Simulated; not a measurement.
Values are calculated unless marked as measured or tabulated.
The cerium ion Ce3+, 55 electrons, occupied as [Xe] 4f1 (the NIST ground configuration). Code: a radial shooting solver on a logarithmic mesh with Libxc functionals. Model: scalar-relativistic Kohn-Sham, revPBE, spin-unpolarised, spherical densities, finite nucleus; Fermi nuclear charge, rms radius 4.8771 fm.

X-ray form factor f0, the Fourier transform of the density (f0(0) = 55):

sin(theta)/lambda (1/angstrom),f0 (electrons)
0.05,54.307
0.1,52.374
0.15,49.581
0.2,46.382
0.25,43.165
0.3,40.170
0.4,35.127
0.5,31.129
0.6,27.778
0.8,22.467
1,18.867
1.25,15.965
1.5,13.738
2,9.834

Cost: the calculation behind this took 0.17 s of wall time on one thread (processor not recorded).
